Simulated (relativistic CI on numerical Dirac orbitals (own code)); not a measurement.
# Inner-shell lines of Pt⁶³⁺

These numbers are calculated, not measured: Dirac-Coulomb-Breit CI, separate exchange-only KLI orbitals for each configuration, model QED (radiative potential, 1s self-energy scaled to tabulated hydrogen-like ionisation energies), valence Slater integrals scaled by 0.85 (own radial code, finite nucleus).

Configurations in the expansion (outside the closed core 1s2 2p6): 2s²3s²3p³, 2s3s²3p⁴, 2s3s²3p³4p, 2s3s3p⁴4p, 2s²3s3p⁴, 2s3s3p⁵. Levels of other configurations are missing.

The table holds the strongest lines. The upper levels have an inner-shell vacancy. Auger decay, open to those above the ionisation limit, is not computed, and radiative decays to configurations outside the model are missing too. Absolute energies can be off by a few tenths of a per cent, and at this charge the scaling can make term splittings too narrow, so close lines can change order. LS names give the leading component, which can be well under half, for lower levels too. Brackets number the levels in order of energy.

| λ (Å) | Upper | Lower | A (s⁻¹) | gA (s⁻¹) |
| --- | --- | --- | --- | --- |
| 1.078 | 2s3s²3p⁴ ⁴P5/2 [14] | 2s²3s²3p³ ²D°5/2 [3] | 3.27e+14 | 1.96e+15 |
| 1.07733 | 2s3s²3p⁴ ²S1/2 [16] | 2s²3s²3p³ ²P°1/2 [4] | 7.26e+14 | 1.45e+15 |
| 1.07733 | 2s3s²3p⁴ ²P3/2 [15] | 2s²3s²3p³ ²D°5/2 [3] | 5.98e+14 | 2.39e+15 |
| 1.0773 | 2s3s²3p⁴ ²D5/2 [19] | 2s²3s²3p³ ²P°3/2 [8] | 4.78e+14 | 2.87e+15 |
| 1.07696 | 2s3s²3p⁴ ⁴P5/2 [14] | 2s²3s²3p³ ⁴S°3/2 [2] | 3.83e+14 | 2.30e+15 |
| 1.03618 | 2s3s²3p⁴ ²P3/2 [15] | 2s²3s²3p³ ²P°3/2 [1] | 9.22e+14 | 3.69e+15 |
| 1.0361 | 2s3s3p⁵ ⁴P°5/2 [21] | 2s²3s3p⁴ ⁴P5/2 [5] | 4.65e+14 | 2.79e+15 |
| 1.03552 | 2s3s²3p⁴ ²D5/2 [19] | 2s²3s²3p³ ²D°5/2 [3] | 4.51e+14 | 2.70e+15 |
| 1.03535 | 2s3s²3p⁴ ⁴P3/2 [17] | 2s²3s²3p³ ⁴S°3/2 [2] | 3.79e+14 | 1.51e+15 |
| 1.03509 | 2s3s²3p⁴ ²D3/2 [20] | 2s²3s²3p³ ²D°5/2 [3] | 6.34e+14 | 2.54e+15 |
| 1.035 | 2s3s3p⁵ ⁴P°3/2 [27] | 2s²3s3p⁴ ²D5/2 [10] | 7.04e+14 | 2.82e+15 |
| 1.03486 | 2s3s²3p⁴ ²P1/2 [18] | 2s²3s²3p³ ⁴S°3/2 [2] | 7.64e+14 | 1.53e+15 |
| 1.03457 | 2s3s3p⁵ ²P°3/2 [22] | 2s²3s3p⁴ ⁴P5/2 [5] | 6.83e+14 | 2.73e+15 |
| 0.830176 | 2s3s3p⁴4p ⁴D°7/2 [52] | 2s²3s3p⁴ ⁴P5/2 [5] | 1.70e+14 | 1.36e+15 |
| 0.828956 | 2s3s²3p³4p ²F7/2 [44] | 2s²3s²3p³ ²D°5/2 [3] | 1.79e+14 | 1.43e+15 |
| 0.819509 | 2s3s3p⁴4p ⁴P°5/2 [84] | 2s²3s3p⁴ ⁴P5/2 [5] | 2.48e+14 | 1.49e+15 |
| 0.819133 | 2s3s3p⁴4p ⁴D°7/2 [85] | 2s²3s3p⁴ ⁴P5/2 [5] | 1.57e+14 | 1.26e+15 |
| 0.819061 | 2s3s²3p³4p ²D5/2 [36] | 2s²3s²3p³ ²P°3/2 [1] | 2.69e+14 | 1.61e+15 |
| 0.818591 | 2s3s²3p³4p ²D5/2 [64] | 2s²3s²3p³ ²D°5/2 [3] | 2.12e+14 | 1.27e+15 |
| 0.818515 | 2s3s²3p³4p ²F7/2 [65] | 2s²3s²3p³ ²D°5/2 [3] | 1.96e+14 | 1.57e+15 |

Run time: the run behind this took 0.24 s on one thread (processor not recorded).
